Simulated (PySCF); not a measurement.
**Cf⁸⁸⁺: ionisation energy**

Cf⁸⁸⁺ [Ne] → Cf⁸⁹⁺ [He] 2s2 2p5 [2p1/2^2 2p3/2^3, M_J = 3/2], as a difference of total energies. Computed with PySCF 2.14 in an uncontracted even-tempered set (16 s from 90 bohr⁻², ratio 2.4; 14 p from 120 bohr⁻², ratio 2.4; 5 d from 400 bohr⁻², ratio 2.6; 4 f from 590 bohr⁻², ratio 2.6), with the two-component X2C-1e Hamiltonian. Correlated levels: nothing frozen; the 26 highest virtual spinors dropped. "Screened" scales the spin-orbit matrix elements by Boettger's factors to mimic the two-electron term; Breit and QED terms are absent.

| method | ionisation energy (eV) |
| --- | --- |
| GHF (spin-free) | 30419.8 |
| GMP2 (spin-free) | 30421.7 |
| GHF (screened spin-orbit) | 29064.9 |
| GMP2 (screened spin-orbit) | 29066.7 |

For this ion Breit and QED terms and the two-electron picture change, all absent here, outweigh the correlation shift from GHF to GMP2.

The spin-free rows lack the spin-orbit shift.

For comparison: 29000 ± 300 eV (theoretical estimate listed by NIST; NIST Atomic Spectra Database, ionization energies).
